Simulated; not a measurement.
A set of 12 reactions (group exchange), with CCSD(T)/CBS values in kJ/mol:

```tsv
reaction	ΔE
`SC[SiH2][SeH]` + `NBO` → `NB(O)[SeH]` + `[SiH3]CS`	22.4
`CB[SiH2]S` + `FCCl` → `CBC(F)Cl` + `[SiH3]S`	-28.2
`C#C[SiH2]O` + BH₃ → `B[SiH2]O` + `C#C`	65.6
`B[SiH](F)[SeH]` + `COC=O` → `B[SiH](F)OC` + `O=C[SeH]`	28.4
`[CH3][Al]([F])[CH2]O` + CH₄ → `C[CH2][Al]([CH3])[F]` + H₂O	-64.4
`NC[SiH2][SiH2]Cl` + `[AlH3]` → `NC[SiH2][AlH2]` + `[SiH3]Cl`	-1.1
`CO[SiH](C)Cl` + `O[SiH3]` → `C[SiH](Cl)[SiH2]O` + CH₃OH	116.5
`[F][Sn][F]` + CH₄ → `[CH3][Sn][F]` + H–F	146.2
`SCBCl` + `CC(O)F` → `CC(O)(F)BCl` + CH₃SH	25.4
`N[SiH](O)[Si](N)(F)F` + CH₄ → `C[SiH](N)O` + `N[SiH](F)F`	-18.8
`C/N=C\Br` + `[BH2][GeH2][OH]` → `[BH2][GeH]([CH3])[OH]` + `N=CBr`	-37.8
`O[SiH](O)[CH2][GeH3]` + `O=Cc1ccco1` → `O[SiH2][CH2][GeH3]` + `O=C(O)c1ccco1`	102.6
```

Calculated with an electronic-structure code (gas phase, PBE0-D4/def2-TZVP geometries, no zero-point term in ΔE). CBS: MP2 limit from def2 TZ/QZ plus the TZ coupled-cluster correction, frozen cores. This one scheme is used for every species. DFT in def2-TZVPP. B3LYP here is the variant with VWN-RPA as its local correlation; programs differ in this. Elements past krypton have def2 core potentials. For Br, Ge, Se, Sn outer-core shells are correlated without core-valence functions, which leaves a few kJ/mol of doubt a bond. Scalar relativity is left out up to krypton. Each species was taken in one conformer, which may not be the lowest. Close contacts that the SMILES don't draw, and that count in the energies: Cl···B 2.39 Å in `CBC(F)Cl`; Se···B 2.25 Å in `B[SiH](F)[SeH]`.

Question: Give the mean, mean absolute and largest difference (level minus CCSD(T)/CBS, kJ/mol) for: r2SCAN-D4, PBE0-D4, ωB97M-V, PBE, r2SCAN, PBE0, B3LYP, HF/def2-TZVPP, MP2/def2-TZVPP, CCSD/def2-TZVPP, CCSD(T)/def2-TZVPP, HF/def2-QZVPP, MP2/def2-QZVPP, MP2/CBS(def2). (An estimate is asked.)

Answer: Computed: 
```csv
level,mean,mean absolute,largest
r2SCAN-D4,2.7,7.1,18.2
PBE0-D4,1.2,8.1,25.5
ωB97M-V,1.3,4.0,9.5
PBE,1.9,12.1,30.0
r2SCAN,2.6,7.1,18.1
PBE0,0.7,8.4,24.0
B3LYP,2.1,6.2,18.1
HF/def2-TZVPP,-0.6,12.1,-51.1
MP2/def2-TZVPP,0.7,4.5,10.9
CCSD/def2-TZVPP,-1.6,3.3,-8.6
CCSD(T)/def2-TZVPP,-1.0,2.3,-5.3
HF/def2-QZVPP,-0.4,12.7,-53.9
MP2/def2-QZVPP,1.4,4.2,10.6
MP2/CBS(def2),1.7,4.5,10.1
```

The largest T1 diagnostic in the set is 0.017, for `[F][Sn][F]` (customary mark 0.02).

CCSD(T)/CBS is a level of theory with its own doubt, and the functionals carry their triple-zeta basis error, so these figures describe this set and don't rank the functionals.

Wall times of runs on species here (2 to 13 atoms): PBE0-D4/def2-TZVPP single point (46 runs), 0.15 to 10 s each on 2 to 4 threads, plus one NVIDIA H100 GPU for 3 of the runs; wB97M-V/def2-TZVPP single point (46 runs), 0.55 to 25 s each on 2 to 4 threads, plus one NVIDIA H100 GPU for 3 of the runs; MP2/def2-QZVPP single point (32 runs), 4.3 to 53 s each on 2 to 4 threads, plus one NVIDIA H100 GPU for 3 of the runs; PBE0-D4/def2-TZVP vibrational analysis (36 runs), 0.8 s to 4.9 min each on 2 to 4 threads, plus one NVIDIA H100 GPU for one of the runs. They ran on various AMD EPYC, Arm Neoverse and Intel Xeon processors (where recorded). Some hosts and some GPUs were shared, and the program was a development build.
